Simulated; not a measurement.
## Energy profile

The step: CH₅Al ([CH3][AlH2]) + H₂O + HF → AlH₂F ([F][AlH2]) + CH₄ + H₂O; bonds formed: C2–H7, H5–O8; dative contacts that become bonds: Al1–F6; bonds broken: Al1–C2, H5–F6, H7–O8 (atoms numbered as in the saddle structure below).

| atom | x (Å) | y (Å) | z (Å) |
| --- | --- | --- | --- |
| Al1 | -0.6902 | -1.1134 | 0.1430 |
| C2 | 0.9621 | -0.0720 | 0.8398 |
| H3 | -0.3102 | -1.7702 | -1.2676 |
| H4 | -1.2599 | -1.9615 | 1.3561 |
| H5 | -1.1126 | 1.0683 | -0.7912 |
| F6 | -1.8854 | 0.1682 | -0.2887 |
| H7 | 0.3917 | 0.8850 | -0.3520 |
| O8 | -0.1623 | 1.5598 | -0.9940 |
| H9 | 0.7451 | 0.4254 | 1.7887 |
| H10 | 1.4191 | -1.0414 | 1.0891 |
| H11 | 1.8091 | 0.4626 | 0.3865 |
| H12 | 0.0934 | 1.3891 | -1.9096 |

Electronic energies by CCSD(T) at an estimated basis limit (MP2 extrapolated from triple and quadruple zeta, plus CCSD(T) − MP2 in triple zeta), on PBE0-D4/def2-TZVP structures; CH₈AlFO, closed shell; no counterpoise correction. Computed with an electronic-structure code (basis: def2-TZVPP and def2-QZVPP); correlated methods freeze the cores. Extrapolation: Hartree–Fock as exp(−7.88 √X), correlation as X^−2.97.

(1) Give the profile in eV, counted from the separated reactants. (An estimate is asked for; the value comes from the calculation.)

T1 diagnostic: at most 0.013. The start structure is not quite a true minimum (one mode of 28i cm⁻¹).

Results:

(1) Computed:
```tsv
point	eV
separated: CH₅Al (linked as [CH3][AlH2]; Al1, C2, H3, H4, H9, H10, H11; singlet) + HF (H5, F6; singlet) + H₂O (H7, O8, H12; singlet)	0.000
start structure	-1.164
saddle	-0.897
end structure	-2.388
separated: AlH₂F (linked as [F][AlH2]; Al1, H3, H4, F6; singlet) + CH₄ (C2, H7, H9, H10, H11; singlet) + H₂O (H5, O8, H12; singlet)	-2.037
```
The saddle lies below the separated reactants: the barrier is submerged.

For scale, one of the runs: CCSD(T)/def2-TZVPP, 247 basis functions (an equivalent command: `dft run in.yaml --threads 4`). Time: 2.2 min of wall clock on 4 CPU threads; the host was shared. Peak host memory: 5.2 GiB.
